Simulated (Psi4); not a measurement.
Input for Psi4:
```
memory 2 GB

molecule {
1 2
  B    -0.00000000   -0.00000000   -1.16598762
  Cl    0.00000000    0.00000000    0.34293754
}

set basis def2-svp
set reference uhf

energy('omp2')
print_variables()
```

Give the number of basis functions at the level OMP2/def2-SVP (Psi4).

32

What is the computed nuclear repulsion energy (OMP2/def2-SVP)?

29.8093 Eh

Estimate the total energy that OMP2/def2-SVP returns for this input.

-483.8208 Eh

Predict the MP2 correlation energy from OMP2/def2-SVP.

-0.1847 Eh

Predict the SCF-reference <S^2> from OMP2/def2-SVP.

0.762

These values belong to the state on which the SCF converged, which isn't shown to be the lowest.
